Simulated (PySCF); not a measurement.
## NMR parameters of Ge(CN)Me3

Ge(CN)Me3, C4H9GeN.

Geometry:
```csv
atom,x (Å),y (Å),z (Å)
Ge1,-0.002,-0.005,0.168
C2,-0.008,-0.005,2.113
N3,-0.011,-0.012,3.273
C4,1.866,-0.012,-0.374
H5,1.938,-0.024,-1.472
H6,2.379,-0.900,0.022
H7,2.379,0.885,0.001
C8,-0.928,1.616,-0.380
H9,-0.941,1.689,-1.478
H10,-0.420,2.504,0.023
H11,-1.965,1.610,-0.016
C12,-0.942,-1.619,-0.377
H13,-1.973,-1.609,0.002
H14,-0.432,-2.511,0.015
H15,-0.971,-1.684,-1.475
```

GIAO calculations in PySCF 2.14 on the PBE0-D3(BJ)/def2-SVP structure: isolated species, non-relativistic, equivalent atoms averaged; basis pcSseg-1 (pcSseg-2 on Ge).

(1) Give the isotropic shieldings (ppm) with B3LYP, PBE, PBE0.

(2) And the chemical shifts, against references computed in the same way?

(3) Which part of the shielding of Ge1 depends on the functional?

(4) What couplings does PBE/pcJ-1 (pcSseg-1 on Ge) (spin–dipole term only in couplings to heteroatoms) give?

Results:

(1) 
| atoms | environment | B3LYP | PBE | PBE0 |
| --- | --- | --- | --- | --- |
| Ge1 | germanium bonded to 4 C | 1331 | 1312 | 1372 |
| N3 | nitrogen bonded to C | -98.8 | -90.8 | -96.2 |
| C2 | carbon bonded to Ge, N | 51.4 | 55.4 | 54.5 |
| C4/C8/C12 | carbon bonded to Ge, 3 H | 179.5 | 180.0 | 185.4 |
| H5/H6/H7/H9/H10/H11/H13/H14/H15 | hydrogen on a carbon bonded to Ge | 30.95 | 30.77 | 30.84 |
| HOMO–LUMO gap (eV) | – | 8.66 | 6.87 | 9.13 |

(2) 
```csv
atoms,"nucleus, reference",B3LYP,PBE,PBE0
N3,"15N, NH3",362.4,355.8,361.9
C2,"13C, TMS",127.9,124.6,129.9
C4/C8/C12,"13C, TMS",-0.3,0.0,-1.0
H5/H6/H7/H9/H10/H11/H13/H14/H15,"1H, TMS",0.43,0.43,0.42
```

(3) Diamagnetic: B3LYP 2761, PBE 2762, PBE0 2762 ppm; paramagnetic: B3LYP -1431, PBE -1450, PBE0 -1390 ppm. The diamagnetic part, set mainly by inner electrons, hardly moves; the paramagnetic part goes with low-lying magnetically allowed excitations and carries the spread.

(4) 1J(C4,H5) = 125.4, 1J(C2,N3) = -4.8, 2J(H5,H6) = -11.9, 2J(C2,C4) = 4.2, 2J(C4,C8) = 3.1, 3J(C2,H5) = 2.9 Hz (averaged over equivalent pairs; isotopes 13C, 1H, 15N).

Relativistic effects, spin–orbit coupling among them, are left out; they matter for Ge and for the light atoms bonded to it. Experimental scales use liquid or dissolved standards, which lie at an offset from isolated NH3 (liquid NH3: subtract about 20 ppm). Unscaled 15N shifts of sp2 nitrogen come out 20 to 40 ppm too high even then.

Wall time of the runs with 15 atoms in the input: B3LYP/pcSseg-1 Ge:pcSseg-2 NMR shielding, 27 s; PBE/pcSseg-1 Ge:pcSseg-2 NMR shielding, 38 s; PBE0/pcSseg-1 Ge:pcSseg-2 NMR shielding, 38 s; PBE/pcJ-1 Ge:pcSseg-1 indirect spin-spin coupling, 50 s. They ran on one thread of Arm Neoverse V1. Each time covers all that its run computed. The hosts were shared with other jobs, which can slow a run.
